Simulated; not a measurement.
Frontier orbitals of C3H8Ge (`C/C=[CH]/[GeH3]`).

Total charge 0; spin multiplicity 1. Correlated methods include outer-core shells of Ge, which these sets cover unevenly. Scalar relativity is left out up to krypton. Geometry: relaxed with PBE0-D4/def2-TZVP. Basis def2-TZVPP.

Orbital energies of one run (eV). Highest occupied ones, from the top: -10.15, -11.38, -12.14, -12.43, -13.15, -14.80, -15.05, -15.18, -18.30, -19.28, -22.69, -25.66, -35.03, -35.03. Empty: 2.31, 3.34, 3.63, 3.91, 4.15, 4.25.

Task: Which functional gave them?
A. B3LYP
B. r2SCAN0
C. LC-ωPBE
D. BLYP

Result: C. HOMO energies: LC-ωPBE -10.15, B3LYP -7.24, r2SCAN0 -7.60, BLYP -6.20 eV.

B3LYP here is the variant with VWN-RPA as its local correlation; programs differ in this. LC-ωPBE has ω = 0.4 bohr⁻¹.

Wall-clock times of runs on this molecule (12 atoms): LC-wPBE/def2-TZVPP single point, 2.8 s; PBE0-D4/def2-TZVP vibrational analysis, 2.7 min. They ran on 4 threads of Arm Neoverse V1. The hosts were shared with other jobs. The program was a development build.
